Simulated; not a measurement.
No, 102 electrons, occupied as [Rn] 5f14 7s0.5 7p1.5 (fractional occupations, a model configuration). All-electron calculation, scalar-relativistic Kohn-Sham, PBE, spin-polarised, spherical densities, point nucleus; open shells are filled with parallel spins first (spin-orbit coupling, left out, can overturn this in heavy ions). Program: a radial shooting solver on a logarithmic mesh with Libxc functionals.

Radial electron density D(r) = 4 pi r^2 rho(r):

```
   r/bohr * D(r) (the largest magnitude, 207, reaches the edge; | marks zero)
   0.0026 |                          *
 0.003076 |                             *
 0.003638 |                                 *
 0.004304 |                                    *
 0.005051 |                                      *
 0.005975 |                                       *
 0.007068 |                                        *
 0.008361 |                                       *
  0.00989 |                                     *
  0.01161 |                                   *
  0.01373 |                                  *
  0.01624 |                                  *
  0.01921 |                                     *
  0.02273 |                                          *
  0.02667 |                                                *
  0.03155 |                                                     *
  0.03732 |                                                      *
  0.04415 |                                                   *
  0.05222 |                                              *
  0.06129 |                                           *
   0.0725 |                                            *
  0.08576 |                                                 *
   0.1014 |                                                     *
     0.12 |                                                  *
    0.142 |                                         *
   0.1666 |                                   *
   0.1971 |                                   *
   0.2331 |                                       *
   0.2758 |                                      *
   0.3262 |                             *
   0.3828 |                   *
   0.4528 |              *
   0.5357 |              *
   0.6337 |             *
   0.7496 |           *
   0.8797 |        *
    1.041 |      *
    1.231 |    *
    1.456 |  *
    1.723 | *
    2.021 |*
    2.391 |*
    2.829 *
    3.346 *
    3.958 *
    4.682 *
    5.495 *
      6.5 *
    7.689 *
    9.096 *
    10.76 *
    12.63 *
    14.94 *
```

D(r) has 5 maxima, at r = 0.00679, 0.0361, 0.103, 0.247, 0.562 bohr, and minima at 0.0145, 0.0643, 0.179, 0.498 bohr, inside which lie 1.81, 10.72, 30.33, 63.29 electrons.

The calculation behind this took 0.56 s on one thread (processor not recorded).
